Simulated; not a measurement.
Two structures of CH7FOSi, singlet, reached by relaxing down either side of one saddle point (PBE0-D4/def2-TZVP). Energies are electronic, without zero-point energy. Computed with an electronic-structure code (basis: def2-TZVPP and def2-QZVPP); correlated methods freeze the cores. Extrapolation: Hartree–Fock as exp(−7.88 √X), correlation as X^−2.97. First:

```csv
atom,x (Å),y (Å),z (Å)
Si1,0.5446,0.2864,1.2717
H2,1.6715,-0.4722,0.6276
O3,-0.9036,-0.1635,0.6737
C4,-1.3756,0.1555,-0.6215
H5,0.8158,1.7288,1.0341
H6,0.5540,-0.0462,2.7120
H7,1.6892,-1.0136,-0.9567
F8,1.5447,-1.1873,-1.8575
H9,-0.8390,-0.4111,-1.3874
H10,-2.4343,-0.1022,-0.6647
H11,-1.2675,1.2254,-0.8313
```

Second:

Si1  (0.267, 1.179, 0.988)
H2  (1.902, -2.488, -0.650)
O3  (-0.876, 0.097, 0.597)
C4  (-1.243, -0.269, -0.717)
H5  (0.131, 2.407, 0.167)
H6  (0.163, 1.407, 2.441)
H7  (1.980, -1.825, -0.316)
F8  (1.729, 0.608, 0.681)
H9  (-0.575, -1.044, -1.101)
H10  (-2.261, -0.662, -0.690)
H11  (-1.218, 0.590, -1.398)
(Å)

(1) Which bonds change from the first to the second?

(2) Give the saddle point's structure and its height above each. (To be estimated.)

The T1 diagnostic stays at or below 0.013.

## Answers

(1) CH₆OSi ([CH3][O][SiH3]) + HF → CH₅FOSi ([CH3][O][SiH2][F]) + H₂; bonds formed: Si1–F8, H2–H7; bonds broken: Si1–H2, H7–F8.

(2) By the calculation: 30.77 kcal/mol above the first and 61.50 kcal/mol above the second (CCSD(T) at an estimated basis limit (MP2 extrapolated from triple and quadruple zeta, plus CCSD(T) − MP2 in triple zeta)).
```xyz
11
angstrom
Si 0.6965 0.1629 0.8324
H 1.9532 -0.9848 0.7979
O -0.8768 -0.0684 0.5038
C -1.5479 0.1343 -0.7221
H 1.3124 1.4844 0.5991
H 0.6681 -0.0986 2.2945
H 1.8153 -0.8544 -0.1592
F 1.1877 -0.3377 -1.0289
H -1.1588 -0.5281 -1.4968
H -2.6049 -0.0785 -0.5577
H -1.4449 1.1689 -1.0630
```

Labels in which every atom is bracketed show which atoms are joined, not bond orders.

For scale, one of the runs: CCSD(T)/def2-TZVPP, 233 basis functions, launched by `dft run in.yaml --threads 4 --pin off --events-out ev --progress --plain --max-ram 9574MiB`. Hardware: 4 CPU threads of an Arm Neoverse V1, shared host. Wall time 88 s; peak host memory 4.2 GiB.
